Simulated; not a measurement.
Total energies of NbSe(OEt)3 (C6H15NbO3Se) from the program at PBE0-D4/def2-SVP, gas phase (1 Eh = 27.2114 eV = 2625.5 kJ/mol). The reference geometry is relaxed at r2SCAN-D4/def2-SVP.

| state | geometry | energy (Eh) |
| --- | --- | --- |
| charge 0 singlet | reference | -2920.64816 |
| charge 1 doublet | reference | -2920.33620 |
| charge -1 doublet | reference | -2920.63911 |
| free Nb atom (sextet) | – | -56.80393 |
| free Se atom (triplet) | – | -2400.91098 |
| free O atom (triplet) | – | -74.92490 |
| free C atom (triplet) | – | -37.76066 |
| free H atom (doublet) | – | -0.50029 |

In the def2 sets Nb takes a core potential; there is no spin–orbit coupling.

**Question.** Work out the vertical ionisation energy to the doublet.

**Answer.** E(charge 1 doublet) − E(charge 0 singlet) = -2920.33620 − (-2920.64816) = 0.31196 Eh = 8.49 eV. For comparison, −ε of the highest occupied level is 6.71 eV at this level, 1.78 eV less.

**Question.** Work out the vertical electron affinity, to the doublet.

**Answer.** E(charge 0 singlet) − E(charge -1 doublet) = -2920.64816 − (-2920.63911) = -0.00905 Eh = -0.25 eV; negative, so the extra electron isn't bound. The basis lacks diffuse functions, which makes affinities too small.

**Question.** Give the fundamental gap IE − EA, the Mulliken electronegativity (IE + EA)/2 and the hardness (IE − EA)/2.

**Answer.** From the values in Eh: IE − EA = 0.31196 − (-0.00905) = 0.32101 Eh = 8.74 eV; (IE + EA)/2 = 4.12 eV; (IE − EA)/2 = 4.37 eV. The HOMO–LUMO gap of the same run is 5.45 eV, 3.29 eV smaller than the fundamental gap.

**Question.** What is the binding energy per atom against free atoms?

**Answer.** Atoms: 1 × (-56.80393) + 1 × (-2400.91098) + 3 × (-74.92490) + 6 × (-37.76066) + 15 × (-0.50029) = -2916.55792 Eh. Binding: -2916.55792 − (-2920.64816) = 4.09024 Eh = 111.30 eV, or 4.28 eV for each of 26 atoms (no zero-point energy, no counterpoise term).

At PBE0-D4/def2-SVP the highest occupied level of the charge -1 doublet lies above zero (up to 1.89 eV). By energy differences it is unbound by 0.25 eV (vertical, to the charge 0 singlet, at PBE0-D4/def2-SVP) and held by the finite basis.

Cost: 3 timed runs behind this (PBE0-D4/def2-SVP single point; inputs of 26 atoms) took 13 to 67 s of wall time each, on 4 threads of Arm Neoverse V2. Launch command: `dft run in.yaml --threads 4 --pin off --events-out ev --progress --plain --max-ram 6963MiB`. The hosts were shared with other jobs. The program was a development build.
